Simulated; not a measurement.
Effect of the nuclear size on the mendelevium ion Md+, [Rn] 5f13 7s1. Calculated with a radial shooting solver on a logarithmic mesh with Libxc functionals: Dirac Kohn-Sham, LDA (Slater exchange, Perdew-Wang correlation), spin-unpolarised, spherical densities, finite nucleus; open shells fill j = l - 1/2 first; Fermi nuclear charge, rms radius 5.89 fm. The rms radius is varied about that value; shifts are against it.

| rms radius (fm) | total energy shift (eV) | density at nucleus (e/bohr^3) | 1s1/2 shift (meV) | 2s1/2 shift (meV) | 5p1/2 shift (meV) | 6s1/2 shift (meV) | 6p1/2 shift (meV) | 7s1/2 shift (meV) | 7p1/2 (empty) shift (meV) |
|---|---|---|---|---|---|---|---|---|---|
| 5.2086 | -192 | 1.443e+07 | -72000 | -13400 | -25.0 | -48.0 | -2.55 | -4.01 | 0.602 |
| 5.4797 | -117 | 1.392e+07 | -43700 | -8160 | -15.2 | -29.2 | -1.55 | -2.43 | 0.366 |
| 5.8921 | 0 | 1.322e+07 | 0.000 | 0.000 | 0.000 | 0.000 | 0.000 | 0.000 | 0.000 |
| 6.3635 | 136 | 1.252e+07 | 51100 | 9530 | 17.8 | 34.1 | 1.82 | 2.84 | -0.426 |
| 6.5343 | 186 | 1.228e+07 | 70000 | 13000 | 24.4 | 46.6 | 2.50 | 3.89 | -0.582 |

Slopes of the eigenvalues against <r^2> in GHz/fm^2, as finite differences over the two radii next to the reference (eigenvalue slopes, not the field-shift constants of lines): 1s1/2 2190000, 2s1/2 408000, 5p1/2 763, 6s1/2 1460, 6p1/2 78.0, 7s1/2 122, 7p1/2 (empty) -18.3.

Time and hardware: 5 timed runs behind this took 0.21 s of wall time each, on one thread (processor not recorded).
